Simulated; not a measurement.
The numbers below are computed, except where a source is named.
Minus the highest occupied eigenvalue (eV) across the periodic table, ions of charge +1 in their NIST ground configurations, period by period with the f blocks last; some elements are not shown. Level of theory: scalar-relativistic Kohn-Sham, r2SCAN, spin-polarised, spherical densities, finite nucleus; open shells are filled with parallel spins first (spin-orbit coupling, left out, can overturn this in heavy ions); meta-GGA in the generalised Kohn-Sham scheme; Fermi nuclear charge, rms radius of each element as measured or else 0.836 A^(1/3) + 0.57 fm (a radial shooting solver on a logarithmic mesh with Libxc functionals).

Li 61.925  Be 14.621  B 19.732  C 17.764  N 22.520  O 27.293  F 25.582  Ne 31.523
Mg 12.072  Al 14.962  Si 12.173  P 15.320  S 18.461  Cl 18.098  Ar 21.806
K 25.469  Ca 9.435  Sc 10.226  Ti 11.163  V 9.834  Cr 10.999  Mn 12.895  Fe 12.432  Co 10.822  Ni 12.252  Cu 13.631  Zn 14.872  Ga 16.614  Ge 11.825  As 14.434  Se 16.922  Br 16.440  Kr 19.384
Rb 22.167  Sr 8.762  Zr 10.645  Nb 10.192  Mo 11.589  Tc 12.427  Ru 10.968  Rh 12.633  Pd 14.233  Ag 15.788  Cd 13.715  In 15.117  Sn 10.752  Sb 12.940  Te 14.984  I 14.476  Xe 16.867
Cs 19.097  Ba 7.929  Lu 11.127  Hf 10.995  Ta 11.510  W 13.044  Re 13.956  Os 11.746  Ir 13.690  Pt 13.967  Au 15.465  Hg 15.405  Tl 16.537  Pb 10.300  Bi 12.354  Po 14.224  At 13.598  Rn 15.804
Fr 17.816  Ra 8.061  Lr 11.528  Rf 9.670  Db 11.309  Sg 12.862  Bh 13.776  Hs 14.200
La 7.497  Ce 7.589  Pr 7.481  Nd 8.401  Pm 8.794  Sm 8.916  Eu 9.035  Gd 8.961  Tb 6.085  Dy 6.941  Ho 7.701  Er 8.383  Tm 8.999  Yb 9.561
Ac 9.273  Th 9.785  Pa 9.606  U 9.732  Np 8.487  Pu 9.213  Am 9.531  Cm 10.181  Bk 7.633  Cf 8.799  Es 9.896  Fm 10.033  Md 10.128  No 10.226

Time and hardware: 104 timed runs behind this took 0.05 to 2.5 s of wall time each (median 0.15 s), on one thread (processor not recorded).
